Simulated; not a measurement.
`C=C[SiH2]N[SiH3]` + HI → `C=C[SiH2]I` + `N[SiH3]`  (ligand exchange at the Si–N bond)

Calculated with an electronic-structure code (gas phase, PBE0-D4/def2-TZVP geometries, no zero-point term in ΔE). CCSD(T)/CBS adds triple-zeta CCSD(T) − MP2 to the extrapolated MP2 energy (def2 sets, frozen cores). This one scheme is used for every species. DFT in def2-TZVPP. def2 core potentials past Kr. For I outer-core shells are correlated without core-valence functions, which leaves a few kJ/mol of doubt a bond. Each species was taken in one conformer, which may not be the lowest.

**Question.** Is it downhill or uphill in electronic energy at CCSD(T)/CBS, and by how much? (Best estimate.)

**Answer.** The calculation gave: Downhill: ΔE = -29.6 kJ/mol.

**Question.** What do these levels give: PBE-D4, r2SCANh-D4, BHLYP-D4, MP2/def2-SVP, CCSD/def2-SVP, MP2/def2-QZVPP? (Estimate.)

**Answer.** The program gave: PBE-D4 -34.1, r2SCANh-D4 -30.8, BHLYP-D4 -25.2, MP2/def2-SVP -22.6, CCSD/def2-SVP -17.7, MP2/def2-QZVPP -33.9 kJ/mol.

Largest T1 diagnostic among the species: 0.011.

The D4 term adds +3.4 kJ/mol with B3LYP and +2.1 kJ/mol with PBE0; it sums over pairs of atoms, weighted by their polarisabilities, and B3LYP, whose exchange is more repulsive, gets the larger term. At CCSD(T), def2-SVP lies +12.2 kJ/mol from the extrapolated value and def2-TZVPP +8.3 kJ/mol.

B3LYP here is the variant with VWN-RPA as its local correlation; programs differ in this.

Wall times of runs on species here (2 to 14 atoms): PBE-D4/def2-TZVPP single point (4 runs), 0.4 to 2.8 s each; CCSD(T)/def2-TZVPP single point (4 runs), 0.8 s to 11 min each. They ran on 2 to 4 threads of Arm Neoverse V1 or Arm Neoverse V2 (where recorded). Some hosts were shared, so the times are rough. The program was a development build.
